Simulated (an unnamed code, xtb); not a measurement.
## C3H10GeSSi: which of two isomers lies lower

Structure I: `C=C(C)[S][GeH2][SiH3]`, a singlet. Structure II: `C=[CH][GeH2][S][SiH2]C`, a singlet. Both are isolated molecules in the gas phase, relaxed with r2SCAN-D4/def2-SVP; each stands in its lowest conformer found.

Problem. Which of the two would you expect CCSD(T)/def2-SVP + ΔMP2/def2-TZVPP electronic energies to favour?

Solution. Structure II; the calculation gives E(II) − E(I) = −25.2 kcal/mol.

Level by level:

| level | geometry | E(II) − E(I) (kcal/mol) | departure from the last row (kcal/mol) | job, with rough time for the two |
| --- | --- | --- | --- | --- |
| GFN2-xTB | GFN2-xTB | +0.2 | +25.4 | optimisation |
| HF/STO-3G | GFN2-xTB | −16.1 | +9.0 | single point, 0.6 s |
| r2SCAN-D4/def2-SVP//GFN2-xTB | GFN2-xTB | −21.8 | +3.4 | single point, 5.4 s |
| r2SCAN-D4/def2-SVP | r2SCAN-D4/def2-SVP | −20.9 | +4.2 | optimisation, 3.1 min |
| HF/def2-SVP | r2SCAN-D4/def2-SVP | −27.5 | −2.3 | part of the CCSD(T) run |
| MP2/def2-SVP | r2SCAN-D4/def2-SVP | −22.5 | +2.6 | part of the CCSD(T) run |
| CCSD(T)/def2-SVP | r2SCAN-D4/def2-SVP | −21.2 | +4.0 | single point |
| CCSD(T)/def2-SVP + ΔMP2/def2-TZVPP | r2SCAN-D4/def2-SVP | −25.2 |  | single point, 2 min |

As drawn, II has 1 C–Ge, 1 S–Si, 1 C–Si, 1 C–H in place of 1 C–C, 1 C–S, 1 Ge–Si, 1 Si–H.

GFN2-xTB finds them nearly level. The largest departure from CCSD(T)/def2-SVP + ΔMP2/def2-TZVPP is that of GFN2-xTB, 25.4 kcal/mol. The last row adds to CCSD(T) the change of the MP2 difference between the two basis sets, here −4.0 kcal/mol, a large step that makes the value less sure.

With thermal terms from frequencies at re-optimised GFN2-xTB minima (ideal gas, soft modes damped towards free rotors, one conformer each, 298.15 K, 1 atm): the zero-point term adds +1.2 kcal/mol; ΔH is −23.8 and ΔG −24.1 kcal/mol.

The correlated steps freeze 22 core orbitals; the filled d shell of Ge is correlated, in a basis made for valence electrons. Codes used: unnamed code, xtb 6.7.1; the last row on 4 threads of Arm Neoverse V2 on a shared host.
